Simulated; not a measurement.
# Reading a saddle point

A first-order saddle point of CH$_{6}$O$_{2}$Si, closed shell, PBE0-D4/def2-TZVP, with one imaginary mode of 474i cm⁻¹:

```xyz
10
angstrom
Si -0.3990 -0.0477 -0.5063
O 1.3755 0.5799 -0.7418
O -0.0372 -1.1504 -1.5469
H 1.2582 -0.2374 -1.4072
H -1.1979 1.1492 -0.9009
C -0.5833 -0.3699 1.3049
H 1.4838 1.4014 -1.2361
H -0.4754 0.5504 1.8845
H 0.1544 -1.0990 1.6450
H -1.5790 -0.7764 1.5048
```

Program: an electronic-structure code. Basis: def2-TZVPP and def2-QZVPP. Cores are frozen in the correlated methods. Extrapolation: Hartree–Fock as exp(−7.88 √X), correlation as X^−2.97.

Question: Which contacts change along the imaginary mode, and what lies on either side? (Judge from chemistry; the calculation decides.)

Answer: Computed: The step is CH₆O₂Si ([CH3][SiH]([OH])[OH]) → CH₄OSi ([CH3][SiH][O]) + H₂O (still joined by a long Si–O bond), with the molecules in contact on both sides. Shortening one way: O2–H4; lengthening the same way: Si1–O2, O3–H4.
| pair | one side (Å) | saddle (Å) | other side (Å) |
| --- | --- | --- | --- |
| O2–H4 | 2.93 | 1.06 | 0.99 |
| Si1–O2 | 1.65 | 1.90 | 1.98 |
| O3–H4 | 0.96 | 1.59 | 2.07 |

Question: Which side is lower, and how far does the saddle lie above each? (An estimate is asked for; the value comes from the calculation.)

Answer: Computed: The side with Si1–O2, O3–H4 short is lower by 2.209 eV; the saddle lies 2.285 eV above it and 0.075 eV above the other (CCSD(T) at an estimated basis limit (MP2 extrapolated from triple and quadruple zeta, plus CCSD(T) − MP2 in triple zeta); electronic energies).

No T1 diagnostic of these runs exceeds 0.015.

Labels in which every atom is bracketed show which atoms are joined, not bond orders.

For scale, one of the runs: CCSD(T)/def2-TZVPP, 219 basis functions, launched by `dft run in.yaml --threads 4 --pin off --events-out ev --progress --plain --max-ram 9574MiB`. The run took 47 s on 4 CPU threads of an Intel Xeon (shared host), with 3.4 GiB of host memory at its peak.
